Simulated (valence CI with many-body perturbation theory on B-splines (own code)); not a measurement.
Results of a calculation; reference values are marked as such.
**From CI to CI+MBPT in Cn XLI**

Level of theory: configuration interaction combined with many-body perturbation theory (CI+MBPT): four valence electrons over a frozen Dirac-Fock core [Xe] 4f14, a basis of 9 s, 9 p, 10 d, 8 f, 5 g, 3 h, 1 i functions for each j, with the one-electron correlation potential Σ1, the two-electron term Σ2, the three-electron term Σ3, Breit, model QED; selected CI, second order for the rest (own B-spline code, finite nucleus).

The last digits are not significant, and no measured levels were compared; by estimate large intervals hold to a few tenths of a per cent, small ones and those within an open d or f shell to about a per cent. The list stops below the first excitations out of the core. Only levels of the ground parity were solved; by the run's estimate the other parity begins above the list, which can be wrong where configurations are misplaced. The start configuration was taken from a lighter ion of the sequence.

Each rung adds one term. CI alone is the Dirac-Coulomb CI over the frozen core; QED comes last and gives the full result, which names the levels. Energies are above (5d3/2^4) J=0 on the same rung, in cm⁻¹.

Levels are named by their leading jj configuration (3d3/2^4 stands for four electrons in 3d with j = 3/2), which in mixed levels can hold well under half, so a name can repeat and another be missing. Letters in brackets count levels of one name in rising energy.

| Level | CI alone | + Σ1 | + Σ2 | + Σ3 | + Breit | Full |
| --- | --- | --- | --- | --- | --- | --- |
| (5d3/2^3 5d5/2) J=1 | 298596 | 300880 | 301931 | 302237 | 297971 | 298642 |
| (5d3/2^3 5d5/2) J=4 | 335949 | 338259 | 337136 | 337016 | 332215 | 332889 |
| (5d3/2^3 5d5/2) J=2 | 342655 | 344982 | 344466 | 344348 | 339821 | 340502 |
| (5d3/2^3 5d5/2) J=3 | 351308 | 353634 | 352268 | 352005 | 347433 | 348110 |
| (5d3/2^2 5d5/2^2) J=2 [a] | 620001 | 624546 | 626380 | 626602 | 618086 | 619422 |
| (5d3/2^2 5d5/2^2) J=0 [a] | 620735 | 625295 | 628187 | 628154 | 619738 | 621080 |
| (5d3/2^2 5d5/2^2) J=4 [a] | 633313 | 637900 | 638602 | 638778 | 629806 | 631150 |
| (5d3/2^2 5d5/2^2) J=3 [a] | 636148 | 640735 | 641404 | 641341 | 632580 | 633926 |
| (5d3/2^2 5d5/2^2) J=5 | 650164 | 654759 | 653945 | 653839 | 644614 | 645956 |
| (5d3/2^2 5d5/2^2) J=6 | 661634 | 666245 | 664485 | 664487 | 654905 | 656249 |
| (5d3/2^2 5d5/2^2) J=1 | 659261 | 663858 | 664871 | 664608 | 655968 | 657316 |
| (5d3/2^2 5d5/2^2) J=3 [b] | 667581 | 672163 | 672041 | 671729 | 662872 | 664212 |
| (5d3/2^2 5d5/2^2) J=4 [b] | 673759 | 678364 | 677873 | 677181 | 668037 | 669383 |
| (5d3/2^2 5d5/2^2) J=2 [b] | 674834 | 679431 | 679750 | 679328 | 670482 | 671828 |
| (5d3/2^2 5d5/2^2) J=2 [c] | 705848 | 710435 | 712149 | 711455 | 702859 | 704204 |
| (5d3/2^2 5d5/2^2) J=4 [c] | 721908 | 726518 | 724993 | 724198 | 715321 | 716668 |
| (5d3/2^2 5d5/2^2) J=2 [d] | 754736 | 759369 | 758631 | 757267 | 748648 | 750002 |
| (5d3/2^2 5d5/2^2) J=0 [b] | 798250 | 802909 | 803317 | 801587 | 793210 | 794575 |
| (5d3/2 5d5/2^3) J=4 [a] | 955147 | 961993 | 964827 | 964702 | 951633 | 953647 |

(1) How does the ionisation energy move along the ladder, and which term matters most?

## Answers

(1) CI alone 1488.9, + Σ1 1491.6, + Σ2 1493.6, + Σ3 1493.6, + Breit 1492.3, + QED 1492.4 eV. The largest step is Σ1, 2.7 eV.

Time and hardware: the run behind this took 2.5 min (wall time) on one thread of Arm Neoverse V1. The host was shared with other jobs.
